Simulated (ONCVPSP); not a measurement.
# Configuration tests for Pu (Z = 94) (ONCV)

```
Element                 : Pu
Generator               : ONCVPSP 4.0.1
Type                    : optimised norm-conserving Vanderbilt (ONCV)
Functional              : PBE
Relativity              : fully relativistic
Frozen core             : [Xe] 4f14 5d10
Valence charge          : 16
Reference configuration : 5f5 6s2 6p6 (charge +3)
Partial waves           : 6s: rc 2.35 bohr, ncon 3, nbas 6, qcut 5 1/bohr, 2 projectors, debl 3.8 Ha; 6p: rc 1.85 bohr, ncon 4, nbas 9, qcut 4.7 1/bohr, 1 projector; d scattering state at 0.27 Ha: rc 2.10 bohr, ncon 4, nbas 9, qcut 5 1/bohr, 2 projectors, debl 1.5 Ha; 5f: rc 1.15 bohr, ncon 4, nbas 8, qcut 11.3 1/bohr, local
Local potential         : the f channel
Core correction         : polynomial model core, fcfact 0.35
```

Open shells are filled in proportion to 2j + 1.

In the s channel the program set the typed energies aside and used -2.756, 0.050 Ha. In the d channel the program set the typed energies aside and used 0.050, 1.550 Ha (j = l + 1/2; the other j can differ).

Energies are relative to the spin-unpolarised reference configuration 5f5 6s2 6p6; without spin polarisation the order of configurations can differ from experiment. Not all tests gave a result: 1 of 4 tests not solved or not reliable. The f channel is local and has no spin–orbit splitting in the pseudo-atom.

```csv
valence configuration,charge,ΔE all-electron (eV),error AE − PS (meV)
5f6 6s2 6p6 7s1,+1,-33.158,-44
5f6 6s2 6p6,+2,-21.428,-37
5f5 6s2 6p6 6d1 7s1,+1,-30.934,+21
```

Levels in the configuration 5f5 6s2 6p6 6d1 7s1:

```csv
level,all-electron (eV),pseudo (eV)
5f j=7/2,-10.758,-11.240
5f j=5/2,-11.864,-11.240
6s j=1/2,-57.971,-58.011
6p j=3/2,-28.428,-28.421
6p j=1/2,-38.766,-38.773
6d j=5/2,-7.641,-7.658
6d j=3/2,-8.287,-8.275
7s j=1/2,-9.597,-9.604
```

Note: ghosts flagged at negative energy: s at -203.0 eV, p3/2 at -179.9 eV, p1/2 at -126.0 eV; GHOST(+) flagged for d5/2 at 40.0 eV, d3/2 at 42.2 eV. A true bound ghost makes a file unfit for plane-wave use. The potential misses its own reference levels by up to 0.7 eV.

Timing: the ONCVPSP run behind this needed 9.4 s of wall time on one thread (processor not recorded).
